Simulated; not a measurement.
Input (B2GP-PLYP/def2-TZVPD):

Input:
```yaml
crystal:
  periodic: [false, false, false]
  atoms:
    - {symbol: Cr, position_ang: [-0.60292031, -0.56638228, -0.59197956]}
    - {symbol: O, position_ang: [1.45639411, 0.99759732, 1.25957913]}
    - {symbol: C, position_ang: [0.46982244, 0.93539937, 0.68847937]}
basis:
  gaussian:
    orbitals: def2-TZVPD
hamiltonian:
  xc: {name: B2GP-PLYP}
magnetization: {spin_polarized: true, initial_magnetization: 6}
correlation: {electrons: outside_noble_gas}
```

Output:

```
Functional definition: B2GP-PLYP
integrals: 0.11 GiB planned
938 factors; integrals over basis functions are off by at most 1.0e-3 eV
mean field: 0.67 GiB planned
mean field evaluation 1: about -31483.7110 eV, gradient 3.1e1 eV
mean field evaluation 2: about -31483.8083 eV, gradient 3.1e1 eV
mean field evaluation 4: about -31486.8611 eV, gradient 5.4e0 eV
mean field evaluation 8: about -31487.0585 eV, gradient 8.4e-1 eV
mean field evaluation 16: about -31487.0787 eV, gradient 1.8e-2 eV
mean field evaluation 32: about -31487.0787 eV, gradient 5.0e-6 eV
mean field -31487.07872695 eV, -1157.1288005070 hartree, gradient 2.8e-6 eV, S^2 12.008747; 2 other end points of the search recorded, 0 dependent functions left out
11 core orbitals not correlated
reference -31487.07883150 eV, -1157.1288043492 hartree; 11, 5 occupied and 103, 109 virtual orbitals, 938 factors
second order -14.51146602 eV of doubles, -0.00000000 eV of singles
Total energy: -31492.30295927 eV, -1157.3207875036 hartree
```

The spin state was set by rule; other spins were not relaxed.
